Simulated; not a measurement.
Reactions of CH$_{5}$NSeSi (`C=N[SiH2][SeH]`).

Calculated with an electronic-structure code (gas phase, PBE0-D4/def2-TZVP geometries, no zero-point term in ΔE). CCSD(T)/CBS adds triple-zeta CCSD(T) − MP2 to the extrapolated MP2 energy (def2 sets, frozen cores). This one scheme is used for every species. DFT in def2-TZVPP. For Br, Ga, Ge, Se outer-core shells are correlated without core-valence functions, which leaves a few kJ/mol of doubt a bond. Scalar relativity is left out up to krypton. One conformer a species, not always the lowest.

| reaction | ωB97X-V (kJ/mol) | CCSD(T)/CBS(def2) (kJ/mol) |
| --- | --- | --- |
| `C=N[SiH2][SeH]` → `N[SiH2]C=[Se]` | 62 | 46 |
| `C=N[SiH2][SeH]` → `N=C([SiH3])[SeH]` | 135 | 137 |
| `C=N[SiH2][SeH]` → `N=C[SiH2][SeH]` | 55 | 55 |
| `C=N[SiH2][SeH]` + `C#CB[SiH2]C` → `C[SiH2][SiH2][SeH]` + `C#CBN=C` | -78 | -78 |
| `C=N[SiH2][SeH]` + `[CH3][GeH2][C](=O)O` → `O=C(O)[SiH2][SeH]` + `C=[N][GeH2][CH3]` | 41 | 41 |
| `C=N[SiH2][SeH]` + HBr → `C=N[SiH2]Br` + H₂Se | -25 | -23 |
| `C=N[SiH2][SeH]` + `[OH][GaH][BH][SiH3]` → `[OH][GaH][SiH2][SeH]` + `C=NB[SiH3]` | -106 | -104 |
| `C=N[SiH2][SeH]` + H₂O → `O[SiH2][SeH]` + `C=N` | -49 | -45 |
| `C=N[SiH2][SeH]` + H₂S → `C=N[SiH2]S` + H₂Se | 10 | 13 |
| `C=N[SiH2][SeH]` + `O[SiH3]` → `C=N[SiH2]O[SiH3]` + H₂Se | -52 | -48 |

Largest T1 diagnostic: 0.017, for `C=NB[SiH3]`.

Wall-clock times of runs on species here (2 to 12 atoms): PBE0-D4/def2-TZVPP single point (23 runs), 0.2 to 4.7 s each; PBE0-D4/def2-TZVP vibrational analysis (15 runs), 0.8 s to 3.9 min each. They ran on 2 to 4 threads of various AMD EPYC, Arm Neoverse and Intel Xeon processors (where recorded). Some hosts were shared, and the program was a development build.
